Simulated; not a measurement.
A set of 12 reactions (ligand exchange), with CCSD(T)/CBS values in kJ/mol:

| reaction | ΔE |
| --- | --- |
| `CO[Si@@H](N)[Si@H](N)F` + H–F → `N[Si@H](F)[Si@@H](N)F` + CH₃OH | -39.8 |
| `[SiH3][NH][AlH][TeH]` + PH₃ → `P[TeH]` + `[AlH2][NH][SiH3]` | 90.8 |
| `C#C[SiH2][AlH][Cl]` + HCl → `[Cl][AlH][Cl]` + `C#C[SiH3]` | -159.6 |
| `BBCC` + CH₃NH₂ → `CCBNC` + BH₃ | -156.4 |
| `BN` + `CC(C)N` → `BNC(C)C` + NH₃ | -12.2 |
| `CCBS[SiH3]` + `O[SiH]` → `[SiH]O[SiH3]` + `CCBS` | -42.4 |
| `B[BH][GeH3]` + NH₃ → `BBN` + GeH₄ | -115.4 |
| `C[O][Al]([OH])[O][SiH3]` + HBr → `C[O][Al]([OH])[Br]` + `O[SiH3]` | -4.7 |
| `F[SiH]1BC1` + HI → `I[SiH]1BC1` + H–F | 17.3 |
| `N[SiH](N)O[SiH3]` + NH₃ → `N[SiH](N)N` + `O[SiH3]` | 70.5 |
| `C[SiH](Cl)[NH][AlH2]` + CH₃OH → `CO[SiH](C)Cl` + `[NH2][AlH2]` | -36.4 |
| `O[SiH2]C#[C][GeH2][OH]` + `O[SiH](F)F` → `O[SiH2]O[SiH](F)F` + `C#[C][GeH2][OH]` | -82.3 |

Gas-phase electronic energies from the program, PBE0-D4/def2-TZVP geometries. CBS: MP2 limit from def2 TZ/QZ plus the TZ coupled-cluster correction, frozen cores. This one scheme is used for every species. DFT in def2-TZVPP. B3LYP here is the variant with VWN-RPA as its local correlation; programs differ in this. def2 core potentials past Kr. For Br, Ge, I, Te outer-core shells are correlated without core-valence functions, which leaves a few kJ/mol of doubt a bond. Scalar relativity is left out up to krypton. Each species was taken in one conformer, which may not be the lowest.

(1) Give the mean, mean absolute and largest difference (level minus CCSD(T)/CBS, kJ/mol) for: PBE0-D4, ωB97X-V, B2PLYP, r2SCAN, PBE0, B3LYP, HF/def2-TZVPP, SCS-MP2/def2-TZVPP, CCSD/def2-TZVPP, HF/def2-QZVPP, MP2/def2-QZVPP, SCS-MP2/def2-QZVPP, HF/CBS(def2), MP2/CBS(def2). (Estimate.)

The largest T1 diagnostic in the set is 0.016, for `O[SiH]` (customary mark 0.02).

CCSD(T)/CBS is a level of theory with its own doubt, and the functionals carry their triple-zeta basis error, so these figures describe this set and don't rank the functionals.

Answers

(1) The calculation gave: 
```tsv
level	mean	mean absolute	largest
PBE0-D4	2.3	5.2	13.1
ωB97X-V	0.3	3.8	14.4
B2PLYP	-1.5	5.0	12.4
r2SCAN	1.0	4.2	10.3
PBE0	1.5	6.3	12.3
B3LYP	-1.2	7.5	18.1
HF/def2-TZVPP	-4.4	12.4	27.2
SCS-MP2/def2-TZVPP	-1.9	4.1	-10.0
CCSD/def2-TZVPP	0.5	3.6	12.8
HF/def2-QZVPP	-4.6	13.6	29.2
MP2/def2-QZVPP	-2.2	3.4	-9.0
SCS-MP2/def2-QZVPP	-2.4	3.7	-9.6
HF/CBS(def2)	-4.7	13.8	29.5
MP2/CBS(def2)	-2.4	4.0	-11.8
```

Wall times of runs on species here (2 to 16 atoms): PBE0-D4/def2-TZVPP single point (43 runs), 0.15 to 6 s each on 2 to 4 threads, plus one NVIDIA H100 GPU for 5 of the runs; CCSD(T)/def2-QZVPP single point (14 runs), 0.75 to 87 s each on 2 to 4 threads, plus one NVIDIA H100 GPU for one of the runs; MP2/def2-QZVPP single point (29 runs), 3.1 to 36 s each on 2 to 4 threads, plus one NVIDIA H100 GPU for 5 of the runs; PBE0-D4/def2-TZVP vibrational analysis (36 runs), 1.2 s to 4.3 min each on 2 to 4 threads, plus one NVIDIA H100 GPU for 2 of the runs. They ran on various AMD EPYC, Arm Neoverse and Intel Xeon processors (where recorded). Some hosts and some GPUs were shared, so the times are rough. The program was a development build.
